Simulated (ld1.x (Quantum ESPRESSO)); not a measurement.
Results of a calculation; reference values are marked as such.
Pseudopotentials across the periodic table

Generated with ld1.x 7.5 (TM, RRKJ, ultrasoft, PAW), atompaw 4.2 or ONCVPSP 4.0.1. The cutoff is in Ry: for ld1.x and atompaw files where the sum of valence levels is converged to 10 mRy in a Bessel basis, for ONCV files where the hardest occupied wave has 1 mHa per electron of residual kinetic energy. The error is the largest all-electron minus pseudo excitation energy over each file’s own four to seven test configurations (ionisations up to +4, promotions, holes and added fractions of an electron), all of which were solved. The labels leave out finer settings (local radius, basis sizes, second energies), which also bear on the numbers. Spin-polarised tests are not counted. The rows are a selection from randomly drawn settings: files with unsolved tests, undetermined cutoffs or missed reference levels are left out.

A true bound ghost makes a file unfit for plane-wave use even where its test errors are small: the radial tests pick states by their node count and pass the ghost by.

```csv
element,potential,cutoff (Ry),largest error (meV),bound ghosts
Mn,"TM, PBE, scalar-relativistic, rc 0.68/1.02/0.98 (spd), local d, core correction yes, reference 3s2 3p6 3d4 4s0 4p0",230,+1015,none
Sr,"TM, PBE, scalar-relativistic, rc 2.05/2.45/2.60 (spd), local d, core correction yes, reference 4s2 4p6 4d0 5s0 5p0",21,+142,none
Nb,"TM, LDA (PZ), scalar-relativistic, rc 1.30/2.20/1.60 (spd), local smoothed, core correction yes, reference 4s2 4p6 4d3 5s0 5p0",80,+166,none
Gd,"TM, BLYP, scalar-relativistic, rc 3.25/4.20/2.78/1.20 (spdf), local s, core correction yes, reference 4f7 5d1 6s2 6p0",260,-1882,none
```

Fill in the row for Hg: PAW, PBEsol, scalar-relativistic, rc 2.25/2.35/1.70 (spd), local smoothed, core correction yes, reference 5d10 6s1.75 6p0.25.

cutoff 40 Ry, largest error +594 meV, bound ghosts: s, p.

Fill in the row for Pa: TM, PBE, scalar-relativistic, rc 3.50/1.80/3.95/1.05 (spdf), local smoothed, core correction no, reference 5f2 6p6 6d2 7s1 7p0.

cutoff 160 Ry, largest error +41 meV, bound ghosts: s.

Fill in the row for Au: TM semilocal, PBE, scalar-relativistic, rc 1.65/2.50/1.65/2.55 (spdf), local d, core correction yes, reference 5d9 6s0 6p0.

cutoff 45 Ry, largest error -344 meV, bound ghosts: none.

Timing: 7 timed runs behind this needed 1.4 to 4.2 s of wall time each (median 2.2 s), on one thread (processor not recorded).
